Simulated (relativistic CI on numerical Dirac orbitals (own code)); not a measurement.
# Fm²⁺: 4f photoemission

Computed with this model: Dirac-Coulomb-Breit CI, orbitals from a KLI potential per configuration, model QED (radiative potential, 1s self-energy scaled to tabulated hydrogen-like ionisation energies), multiplet model of photoemission in the sudden approximation, unscaled Slater integrals; configurations [Rn] 5f12 → [Xe] 4f13 5d10 5f12 6s2 6p6; 300 K; Lorentzian 0.7 eV and Gaussian 0.6 eV FWHM. Energies are those of the free ion, without screening or charge transfer. The energies are binding energies and can lie tens of eV above those of solids. S is read from ⟨S²⟩ = S(S + 1).

free ion: ground-state S = 0.99, centroid 600.28 eV. Peaks (eV, height): 591.2 (100), 594.7 (26), 596.3 (17), 598.1 (10), 610.8 (70), 611.8 (68).

Strongest unbroadened transitions for free ion:

```tsv
Energy (eV)	Relative strength
590.34	63.0
590.81	25.4
590.82	87.2
591.24	14.6
591.36	100.0
591.41	37.3
591.57	20.8
592.28	20.6
594.61	28.3
594.77	24.0
596.85	11.3
609.84	49.4
610.54	46.4
610.84	74.9
610.89	12.3
611.61	21.4
611.85	85.2
612.31	30.4
```
